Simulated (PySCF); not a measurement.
**Two-component Hartree-Fock for Es(80+) (einsteinium, charge +80)**

Start: [Ar] 3d1; 3d3/2 filled at m_j = +3/2. Calculated with PySCF 2.14 in an uncontracted even-tempered set (14 s from 33 bohr⁻², ratio 2.8; 13 p from 43 bohr⁻², ratio 2.8; 8 d from 43 bohr⁻², ratio 2.8; 3 f from 130 bohr⁻², ratio 3): generalised Hartree-Fock with the X2C-1e Hamiltonian and a Gaussian nucleus; one run each with spin-orbit coupling (SO) switched off, then screened by Boettger's factors.

```
spinor shell  electrons  ε, spin-free (eV)  ε, screened SO (eV)  weight of nominal j (screened SO)  rms radius, screened SO (bohr)
       1s1/2          2          -146555.8            -146431.0                              1.000                          0.0136
       2s1/2          2           -34006.0             -33965.8                              1.000                          0.0548
       2p1/2          2           -28897.7             -33112.9                              1.000                          0.0455
       3s1/2          2           -13239.8             -13227.4                              1.000                           0.136
       3p1/2          2           -11770.2             -12890.4                              1.000                           0.127
       3p3/2          4           -11770.2             -11380.5                              1.000                           0.146
       3d3/2          1           -10841.6             -11021.0                              1.000                           0.123
```

(1) Where does 2p3/2 lie, and what is the 2p spin-orbit splitting (screened SO)?

```tsv
quantity	spin-free	screened SO
E (hartree)	-25705.77753	-25848.90010
M_J	3/2	3/2
⟨J²⟩	4.012	3.750
⟨L²⟩	6.000	6.229
⟨S²⟩	0.750	0.978
```

Each row is a mean over spinors that exchange with the open shell spreads, by up to 39.187 eV (3p1/2).

Breit and QED terms are absent; they matter most for the inner s and p1/2 levels.

Densities and radii are taken from the X2C orbitals without a picture-change correction, which distorts them close to the nucleus.

Without spin-orbit coupling the j labels of p, d and f shells carry no meaning; the spin-free column gives the mean over the occupied spinors of each nl shell, and its ⟨J²⟩ belongs to a mixture of degenerate components.

Results:

(1) At -27484.6 eV, 5628.4 eV above 2p1/2.
